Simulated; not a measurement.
Eight cases of atomisation energy with Al to Br (electronic energies, kcal/mol), geometries: B3LYP-D3(BJ)/def2-TZVP. Functionals by the program in def2-TZVPD; columns hold the difference against the high level (AFQMC by cisd_afqmc): A = CCSD(T)/CBS(cc-pV(Q+d)Z,cc-pV(5+d)Z) + [CCSDT(Q) - CCSD(T)]/cc-pV(T+d)Z + [CCSDTQ - CCSDT(Q)]/cc-pV(D+d)Z + core + X2C; B = CCSD(T)/CBS(cc-pV(T+d)Z,cc-pV(Q+d)Z) + [CCSDT(Q) - CCSD(T)]/cc-pV(D+d)Z + core + X2C; C = CCSD(T)/CBS(cc-pVTZ,cc-pVQZ) + [CCSDT(Q) - CCSD(T)]/cc-pVTZ; D = CCSD(T)/CBS(def2-TZVPP,def2-QZVPP) + [CCSDT(Q) - CCSD(T)]/def2-QZVPP + [CCSDTQ - CCSDT(Q)]/def2-SVP; E = CCSD(T)/CBS(def2-TZVPP,def2-QZVPP) + [CCSDT(Q) - CCSD(T)]/def2-TZVPP; F = CCSD(T)/CBS(def2-TZVPP,def2-QZVPP) + [CCSDT(Q) - CCSD(T)]/def2-TZVPP + [CCSDTQ - CCSDT(Q)]/def2-SVP. The cases were drawn at random from those of this class that have a high level and all functionals, leaving out states under which another spin lies or may lie. Left out are anions, K, Ca, elements past Kr, ionisation of Li, Na and Mg, pi-pi* triplets of linear molecules and other triplets made from a closed-shell parent. Runs that doubt their state, and full CI more than 15 mEh from coupled cluster, are set aside; a case stays where another high level and all functionals remain. AFQMC serves as high level only in triple zeta or larger, with a steady walk, a bar under 0.8 kcal/mol and agreement with other high levels or trials where they ran; where none ran, an unstable determinant or (outside 3d species) a high T1 diagnostic also bars it, so strongly correlated cases are thinned. No case was kept or dropped by the size of a functional's miss. Each difference is the functional minus the high level; affinities count positive where energy is released, gaps as the second state minus the first. UHF or UKS for unpaired electrons; spin-orbit terms are left out. Correlated methods leave the cores frozen (noble-gas shells, and filled d and f shells in the p block). Rows without X2C or -DK are non-relativistic. CBS(X,Y): correlation extrapolated as X^-3, Hartree-Fock from the larger set (Q,5: extrapolated as (X+1)exp(-9√X)). A bracket is a step between two methods taken in the basis named. Functionals run without relativity, which enters their misses. '+ core + X2C': CCSD(T) terms for core correlation (cc-pwCVTZ, 1s frozen past Ne) and scalar relativity (cc-pVTZ-DK). For partners of very few electrons the exact lower level stands in for a higher one. Spin-orbit terms, left out, reach several kcal/mol for Br and I, and more for heavier atoms. The restricted determinant of Br2Si (Br[Si]Br, singlet) is unstable towards broken spin symmetry in at least one set run. The spin of CH3Mg ([CH3][Mg], doublet) was assumed, and the state is the lowest solution found for it.

| case | level | value |
|---|---|---|
| SiBr2 (SMILES Br[Si]Br) | E | 179.9 |
| GaCl (SMILES [Cl][Ga]) | D | 113.1 |
| CH3Mg (SMILES [CH3][Mg], doublet) | F | 334.3 |
| BPH4 (SMILES BP) | A | 417.7 |
| GeCl (SMILES [Cl][Ge], doublet) | D | 94.7 |
| Ge2H6 (SMILES [GeH3][GeH3]) | C | 484.3 |
| C2HClF2 ((E)-1-chloro-1,2-difluoroethene, SMILES F/C=C(\F)Cl) | B | 553.5 |
| C2H2Cl2 (SMILES Cl/C=C\Cl) | B | 522.7 |

Problem. Predict the difference of PBE, B3LYP, wB97M-V for each case and sum up.

Solution. 
```tsv
case	PBE	B3LYP	wB97M-V
SiBr2 (SMILES Br[Si]Br)	5.6	-6.5	0.5
GaCl (SMILES [Cl][Ga])	1.6	-3.5	0.3
CH3Mg (SMILES [CH3][Mg], doublet)	4.5	-1.1	-3.5
BPH4 (SMILES BP)	2.4	4.1	5.2
GeCl (SMILES [Cl][Ge], doublet)	5.2	-0.7	1.4
Ge2H6 (SMILES [GeH3][GeH3])	-11.5	-5.8	-2.9
C2HClF2 ((E)-1-chloro-1,2-difluoroethene, SMILES F/C=C(\F)Cl)	30.1	-7.5	1.8
C2H2Cl2 (SMILES Cl/C=C\Cl)	18.5	-9.5	0.5
```
PBE: mean +7.1, mean absolute 9.9, median absolute 5.4, largest +30.1; B3LYP: mean -3.8, mean absolute 4.8, median absolute 5.0, largest -9.5; wB97M-V: mean +0.4, mean absolute 2.0, median absolute 1.6, largest +5.2 kcal/mol. PBE lies above in 7 and below in 1 of the eight.
